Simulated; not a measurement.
Computed with an electronic-structure code on PBE0-D4/def2-TZVP structures; ΔE is electronic, products minus reactants. CCSD(T)/CBS adds triple-zeta CCSD(T) − MP2 to the extrapolated MP2 energy (def2 sets, frozen cores). This one scheme is used for every species. Functionals use def2-TZVPP. B3LYP here is the variant with VWN-RPA as its local correlation; programs differ in this. Each species was taken in one conformer, which may not be the lowest.

Consider the formal exchange of groups at a B–N bond: `NBNC=O` + `N[SiH3]` → `NB[SiH2]N` + `NC=O`.

`NBNC=O`:

```xyz
10

N     1.175   -0.822    1.219
B     0.169   -0.694    0.260
N    -0.178    0.609   -0.256
C    -1.141    0.878   -1.196
O    -1.845    0.068   -1.736
H     1.708   -0.060    1.603
H     1.433   -1.717    1.592
H    -0.409   -1.653   -0.138
H     0.304    1.432    0.073
H    -1.215    1.961   -1.422
```

`N[SiH3]`:

Cartesian coordinates in Å:
```
N -1.056 -0.048 -0.142
Si 0.629 0.105 0.167
H -1.539 -0.888 0.132
H -1.440 0.319 -0.998
H 0.867 -0.259 1.588
H 1.527 -0.749 -0.667
H 1.012 1.520 -0.079
```

`NB[SiH2]N`:

Cartesian coordinates in Å:
```
N -1.705 0.502 -1.187
B -1.076 0.367 0.042
Si 0.605 -0.744 0.212
N 1.982 0.032 0.930
H -2.547 1.038 -1.327
H -1.368 0.064 -2.030
H -1.571 0.942 0.975
H 0.342 -1.948 1.054
H 1.009 -1.224 -1.149
H 2.303 0.906 0.543
H 2.026 0.067 1.937
```

`NC=O`:

```xyz
6

N    -0.300    0.004    0.623
C     0.290    0.000   -0.592
O     1.248    0.665   -0.897
H     0.068    0.597    1.348
H    -1.098   -0.573    0.817
H    -0.208   -0.693   -1.298
```

| level | ΔE (kcal/mol) |
| --- | --- |
| PBE0-D4 | 23.2 |
| B3LYP-D4 | 25.0 |
| ωB97X-V | 24.7 |
| r2SCAN0 | 25.3 |
| HF/def2-SVP | 31.1 |
| MP2/def2-SVP | 29.3 |
| HF/def2-TZVPP | 29.3 |
| HF/def2-QZVPP | 29.4 |

What does CCSD(T)/CBS give? (Estimate.)

The calculation gave: +25.1 kcal/mol. The listed levels differ from it by -1.9, -0.1, -0.4, 0.2, 6.0, 4.2, 4.2, 4.3 kcal/mol.

What do rigid-rotor, harmonic-oscillator terms from PBE0-D4/def2-TZVP frequencies (298.15 K, 1 bar) make of the CCSD(T)/CBS value? (An estimate is asked.)

The program gave: ΔZPE = +0.7 kcal/mol, ΔH = +26.2 kcal/mol, ΔS = 21 J/(mol·K), ΔG = +24.7 kcal/mol.

Largest T1 diagnostic among the species: 0.016.

From r2SCAN to r2SCAN0 (25 % exact exchange), in def2-TZVPP and without D4, ΔE moves by +0.8 kcal/mol. In def2-TZVPP, CCSD(T) changes the Hartree–Fock value by −3.8 kcal/mol (the triples alone add −0.5 kcal/mol) and MP2 changes it by −2.7 kcal/mol.

CCSD(T)/CBS has its own doubt, a few kJ/mol and more with outer-core shells, so smaller differences from it don't rank the levels.

Wall-clock times of runs on species here (6 to 11 atoms): PBE0-D4/def2-TZVPP single point (4 runs), 0.3 to 5.5 s each on 2 to 4 threads; B3LYP-D4/def2-TZVPP single point (4 runs), 0.4 to 9 s each on 2 to 4 threads; wB97X-V/def2-TZVPP single point (4 runs), 0.75 to 17 s each on 2 to 4 threads; MP2/def2-QZVPP single point (2 runs), 22 to 47 s each on 2 threads; CCSD(T)/def2-QZVPP single point, 49 s on 4 threads; CCSD(T)/def2-TZVPP single point (4 runs), 1.8 s to 5.9 min each on 2 to 4 threads. They ran on various AMD EPYC and Arm Neoverse processors. The hosts were shared with other jobs. The program was a development build.
